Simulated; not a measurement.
`NC(F)[SiH3]` → `NCF` + `[SiH2]` at 700 K and 1 bar (silylene formation by 1,1-elimination).

Gas-phase electronic energies from the program, PBE0-D4/def2-TZVP geometries. CBS: MP2 limit from def2 TZ/QZ plus the TZ coupled-cluster correction, frozen cores. This one scheme is used for every species. Each species was taken in one conformer, which may not be the lowest.

| species | CCSD(T)/CBS energy (Eh) | H − E (kJ/mol) | S (J/(mol·K)) |
| --- | --- | --- | --- |
| `NC(F)[SiH3]` | -485.21820 | 258.5 | 418.6 |
| `NCF` | -194.94856 | 194.8 | 321.8 |
| `[SiH2]` | -290.19011 | 56.3 | 240.4 |

H − E and S are ideal-gas, rigid-rotor, harmonic terms from PBE0-D4/def2-TZVP, for one conformer and one mirror image of each species. 1 Eh = 2625.50 kJ/mol, R = 8.31446 J/(mol·K).

Problem. By hand: ΔE, ΔH, ΔS and ΔG.

Solution. ΔE = (-194.94856) + (-290.19011) − (-485.21820) = 0.07953 Eh = 208.8 kJ/mol. Δ(H − E) = 194.8 + 56.3 − 258.5 = -7.4, so ΔH = 201.4 kJ/mol. ΔS = 321.8 + 240.4 − 418.6 = 143.6 J/(mol·K). ΔG = 201.4 − 700 × (143.6)/1000 = 100.9 kJ/mol.

Problem. By hand: the equilibrium constant, and the temperature at which ΔG would vanish if ΔH and ΔS stayed fixed.

Solution. log₁₀ K = −ΔG/(RT ln 10) = -7.5. ΔG = 0 at ΔH/ΔS = 1403 K.

The number of gas molecules changes by +1, which sets the sign of ΔS. A doubt of 5 kJ/mol in ΔE shifts log₁₀ K by 0.4 here. Other conformers and mirror images would add mixing entropy, several J/(mol·K) or more a flexible species. These are equilibria of isolated gas molecules and say nothing of rates. Largest T1 diagnostic: 0.014 (customary marks: 0.02 for closed shells, 0.045 for open ones).

Wall times of runs on species here (3 to 10 atoms): PBE0-D4/def2-TZVP relaxation (3 runs), 1.3 to 31 s each; PBE0-D4/def2-TZVP vibrational analysis (3 runs), 0.9 s to 2.5 min each. They ran on 2 threads of Arm Neoverse V1 or Arm Neoverse V2 (where recorded). Some hosts were shared, and the program was a development build.
